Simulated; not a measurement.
Bk II, configuration [Rn] 5f9 7s1.

Method: scalar-relativistic Kohn-Sham, PBE, spin-unpolarised, spherical densities, point nucleus; computed with a radial shooting solver on a logarithmic mesh with Libxc functionals.

Energy parts (eV):
part                       energy
total                  -872865.32
kinetic                1054368.27
electron-nucleus      -2234755.83
Hartree                 321673.65
exchange-correlation    -14151.41

Orbitals (lengths in bohr, moments of r in powers of bohr):
orbital  occ.  eigenvalue (eV)      <r^2>
1s          2        -132378.7  0.0002237
2s          2        -25269.82   0.003321
2p          6        -20545.41   0.003069
3s          2        -6491.358    0.02130
3p          6        -5197.627    0.02340
3d         10        -4174.024    0.01958
4s          2        -1708.585    0.09719
4p          6        -1287.413     0.1153
4d         10        -897.8648     0.1250
4f         14        -496.4623     0.1203
5s          2        -392.1804     0.4032
5p          6        -258.8293     0.5184
5d         10        -127.8779     0.7076
5f          9         -10.0911      1.924
6s          2         -61.0227      1.972
6p          6         -30.2931      3.192
7s          1          -9.2457      14.76

The highest occupied level is 7s at -9.246 eV. For comparison, the ionisation energy in NIST's Atomic Spectra Database is 11.9 eV (semi-empirical). In exact Kohn-Sham theory the highest level is minus the ionisation energy, but local and semilocal functionals leave it too shallow, through self-interaction and a potential that decays too fast; potentials with the right tail come closer. The density falls to 0.001 e/bohr^3 at r = 4.45 bohr.

Beside tabulated values, note that spin-unpolarised runs miss the spin-polarisation part of the exchange energy of open shells, and scalar-relativistic runs lack spin-orbit coupling.

The calculation behind this took 0.17 s (wall time) on one thread (processor not recorded).
